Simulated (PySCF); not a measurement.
Question: What does the PBE0-D3(BJ)/def2-SVP structure of NbCp2I2, `[I][Nb+2]12345678([I])(<-[cH]9[cH]->1[cH]->2[cH-]->3[cH]->49)<-[cH]1[cH]->5[cH]->6[cH-]->7[cH]->81` [radical] look like in three dimensions? (Doublet state.)

Answer: 
```
atom  x, y, z in Å
Nb1    0.5288    0.0004   -0.0059
C2    -1.3533    0.1790    1.4002
C3    -0.4444    1.1923    1.7974
C4     0.6924    0.5450    2.3625
C5     0.4862   -0.8478    2.3010
C6    -0.7634   -1.0872    1.6758
H7    -2.3392    0.3417    0.9700
H8    -0.5873    2.2680    1.7114
H9     1.5789    1.0399    2.7508
H10    1.1875   -1.6097    2.6305
H11   -1.2009   -2.0652    1.4814
C12   -1.2515   -0.6105   -1.4914
C13   -0.0704   -1.1775   -2.0115
C14    0.7983   -0.1092   -2.3752
C15    0.1233    1.1139   -2.1249
C16   -1.1287    0.8104   -1.5535
H17   -2.1102   -1.1646   -1.1156
H18    0.1566   -2.2382   -2.0896
H19    1.8075   -0.2125   -2.7686
H20    0.5258    2.1091   -2.2964
H21   -1.8734    1.5378   -1.2344
I22    2.5587    1.9543   -0.0104
I23    2.5359   -1.9797   -0.0255
```

Any rigid rotation of these coordinates is as good. Atoms count from 1 in this order. The 10 C–Nb bonds span 2.356 Å (Nb1–C2) to 2.458 Å (Nb1–C5), a spread of 0.102 Å. Nb1 (niobium bonded to 10 C and 2 I) has angles from 33.5° to 167.0°.

Bonds between heavy atoms (Å): Nb1–C2 2.356, Nb1–C3 2.371, Nb1–C4 2.436, Nb1–C5 2.458, Nb1–C6 2.383, Nb1–C12 2.398, Nb1–C13 2.402, Nb1–C14 2.387, Nb1–C15 2.428, Nb1–C16 2.408, Nb1–I22 2.818, Nb1–I23 2.820, C2–C3 1.418, C2–C6 1.424, C3–C4 1.425, C4–C5 1.409, C5–C6 1.418, C12–C13 1.410, C12–C16 1.428, C13–C14 1.424, C14–C15 1.419, C15–C16 1.409.

Computed, not measured: PBE0-D3(BJ)/def2-SVP geometry optimisation, gas phase, def2 core potentials past Kr (PySCF 2.14.0).

Point group: C1 (no symmetry element, even within 0.4 Å). PBE0-D3(BJ)/def2-SVP frequencies: not computed here. ⟨S²⟩ = 0.757 (exact for a doublet: 0.75). Torsions: Nb1–C2–C3–Nb1 0°, Nb1–C2–C6–Nb1 0°, Nb1–C3–C4–Nb1 0°, Nb1–C4–C5–Nb1 0°, Nb1–C5–C6–Nb1 0°.

Cost: the PBE0-D3(BJ)/def2-SVP geometry optimisation behind this (23 atoms in its input) took 1.7 h of wall time on one thread of Intel Xeon at 2.5 GHz, with a peak memory of 2 GiB. The host was shared with other jobs, which can slow a run.
